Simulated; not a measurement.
Reactions of C$_{2}$H$_{8}$OSSi, SMILES `CO[SiH](C)S`.

Isolated molecules relaxed with PBE0-D4/def2-TZVP; ΔE leaves out vibrations. CBS: MP2 limit from def2 TZ/QZ plus the TZ coupled-cluster correction, frozen cores. This one scheme is used for every species. For Se, Ti outer-core shells are correlated without core-valence functions, which leaves a few kJ/mol of doubt a bond. Scalar relativity is left out up to krypton. Each species was taken in one conformer, which may not be the lowest.

Q: Order these by ΔE at CCSD(T)/CBS, lowest first. (An estimate is asked.)
A. `CO[SiH](C)S` + `OCCO[SiH3]` → `CO[SiH]([SiH3])S` + `COCCO`
B. `CO[SiH](C)S` + `[OH][Ti]([F])([F])[SeH]` → `CO[SiH](C)[SeH]` + `[OH][Ti]([F])([F])[SH]`
C. `CO[SiH](C)S` + `O[Si](O)(O)[O][AlH2]` → `CO[SiH](C)O[Si](O)(O)O` + `[AlH2][SH]`
D. `CO[SiH](C)S` + `C/C(Cl)=C/F` → `CO[SiH](S)Cl` + `CC(C)=CF`
E. `CO[SiH](C)S` + `OC1=C(F)C1` → `COC1=C(F)C1` + `C[SiH](O)S`
F. `CO[SiH](C)S` + `N[SiH3]` → `C[SiH](S)N[SiH3]` + CH₃OH

A: D (-125.9 kJ/mol), C (-20.5 kJ/mol), E (-12.5 kJ/mol), B (+4.3 kJ/mol), F (+34.5 kJ/mol), A (+177.5 kJ/mol).

Largest T1 diagnostic: 0.024, for `[OH][Ti]([F])([F])[SH]`.

Wall times of runs on species here: PBE0-D4/def2-TZVP vibrational analysis (8 runs), 15 s to 10 min each. They ran on 2 to 4 threads of various AMD EPYC, Arm Neoverse and Intel Xeon processors (where recorded), plus one NVIDIA H100 GPU for one of the runs. Some shared hosts and GPUs; development build.
